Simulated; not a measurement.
Pb+, 81 electrons, occupied as [Hg] 6p1.

Calculated with a radial shooting solver on a logarithmic mesh with Libxc functionals: scalar-relativistic Kohn-Sham, r2SCAN, spin-polarised, spherical densities, finite nucleus; open shells are filled with parallel spins first (spin-orbit coupling, left out, can overturn this in heavy ions); meta-GGA in the generalised Kohn-Sham scheme; Fermi nuclear charge, rms radius 5.5012 fm.

Energy parts (eV):
part                       energy
total                  -568126.68
kinetic                 641718.51
electron-nucleus      -1417485.99
Hartree                 218165.69
exchange-correlation    -10524.90

Orbitals (lengths in bohr, moments of r in powers of bohr):
orbital,occ.,eigenvalue (eV),<r^2>
1s up,1,-88190.14,0.0003575
1s down,1,-88190.12,0.0003575
2s up,1,-15810.89,0.005421
2s down,1,-15810.89,0.005421
2p up,3,-13564.41,0.004619
2p down,3,-13564.40,0.004619
3s up,1,-3813.271,0.03481
3s down,1,-3813.266,0.03481
3p up,3,-3166.330,0.03609
3p down,3,-3166.323,0.03609
3d up,5,-2504.064,0.02995
3d down,5,-2504.058,0.02995
4s up,1,-876.4055,0.1665
4s down,1,-876.3919,0.1665
4p up,3,-663.4864,0.1905
4p down,3,-663.4724,0.1905
4d up,5,-415.4573,0.2141
4d down,5,-415.4410,0.2141
4f up,7,-142.1459,0.2468
4f down,7,-142.1261,0.2468
5s up,1,-154.6517,0.8220
5s down,1,-154.6075,0.8225
5p up,3,-95.7869,1.081
5p down,3,-95.7671,1.081
5d up,5,-29.5590,1.977
5d down,5,-29.4545,1.946
6s up,1,-20.0023,5.819
6s down,1,-19.0562,5.582
6p up,1,-10.2999,9.984
6p down,0,-8.9037,9.531

The highest occupied level is 6p up at -10.300 eV. Summed over all electrons, <r^2> = 56.83 bohr^2, which gives a Langevin (diamagnetic) susceptibility term of -45 x 10^-6 cm^3/mol. Spin moment in Bohr magnetons: 1.

Timing: the calculation behind this needed 0.26 s on one thread (processor not recorded).
